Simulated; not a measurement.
Yb XLIX, 22 electrons, occupied as [Ar] 3d4.

All-electron calculation, Dirac Kohn-Sham, BLYP, spin-unpolarised, spherical densities, point nucleus; open shells are shared between the two j in proportion to 2j + 1; speed of light set to 102.777 atomic units (0.75 times the physical value, a model run). Program: a radial shooting solver on a logarithmic mesh with Libxc functionals.

Energy parts (Ry):
total: -25542.7311
kinetic: 32808.2095
electron-nucleus: -61786.7413
Hartree: 3846.0954
exchange-correlation: -410.2947

Orbitals (lengths in bohr, moments of r in powers of bohr; r(max) is where P^2 peaks; r(90%) holds 90 % of the orbital's charge):
orbital  occ.  eigenvalue (Ry)      <r^2>      <r>   r(max)  r(90%)  small-component weight
1s1/2       2        -5055.770  0.0004487  0.01785  0.01055  0.0331                1.32e-01
2s1/2       2        -1067.905   0.006701  0.07447  0.06386   0.118                3.05e-02
2p1/2       2        -1027.896   0.004661  0.06056  0.04572   0.103                3.06e-02
2p3/2       4        -864.7944   0.006779  0.07456  0.05800   0.121                2.56e-02
3s1/2       2        -385.9068    0.04201   0.1911   0.1796   0.281                1.09e-02
3p1/2       2        -370.3412    0.03794   0.1800   0.1670   0.272                1.07e-02
3p3/2       4        -330.8694    0.04781   0.2030   0.1902   0.303                9.43e-03
3d3/2     1.6        -309.5165    0.03581   0.1753   0.1466   0.270                9.12e-03
3d5/2     2.4        -301.7529    0.03831   0.1819   0.1526   0.278                8.81e-03

The highest occupied level is 3d5/2 at -4105.6 eV. The density falls to 0.001 e/bohr^3 at r = 0.64 bohr.

The run behind this needed 0.07 s of wall time on one thread (processor not recorded).
